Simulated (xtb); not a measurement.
C9H12, charge +1, doublet, geometry from GFN2-xTB (a state made from the parent by changing its charge; the spin is typed, not shown lowest), atoms displaced at random by about 0.05 Å a coordinate. Base run: GFN2-xTB run with xtb 6.7.1.

The xtb input:
```
$ xtb mol.xyz --gfn 2 --chrg 1 --uhf 1 --opt --json

# file mol.xyz
21

C     -2.49139577    -1.48925190    -0.21802463
C     -1.18313795    -0.66323268    -0.08372351
C     -1.21710826     0.70311398    -0.05949080
C      0.00469143     1.36832838    -0.10326618
C     -0.11717195     2.89878208    -0.10091521
C      1.17929224     0.73807906     0.04576368
C      1.22054092    -0.69933283     0.03328755
C      2.58956997    -1.23187911     0.13028803
C      0.13341877    -1.34191332     0.01211399
H     -2.28134383    -2.50417047     0.46813829
H     -3.30734717    -0.91955107     0.28500962
H     -2.66593921    -1.80033031    -1.15223898
H     -2.21608441     1.10700311    -0.12176303
H     -0.17394703     3.21926616     0.95977320
H     -1.04284122     3.15196792    -0.73859971
H      0.72143057     3.30102355    -0.60940715
H      2.09799776     1.28179916     0.12162650
H      3.30548926    -0.66550707     0.64926219
H      2.48085552    -2.29106954     0.72482464
H      2.93409086    -1.56521286    -0.83337573
H      0.01096837    -2.44959473     0.11287602
```

The base run was repeated with changes; each row names its change, and settings that it needs were set with it.

```
change              ΔE vs base (mEh)  optimiser steps
------------------  ----------------  ---------------
base                           0.000                9
opt level = vtight            -0.001               12
engine = inertial              0.039                -
opt level = crude              0.123                5
engine = lbfgs                 0.000                -
opt level = sloppy             0.029                6
opt level = lax                0.002                8
alpb = water                 -74.254                9
alpb = hexane                -46.333                9
opt level = loose              0.008                7
```
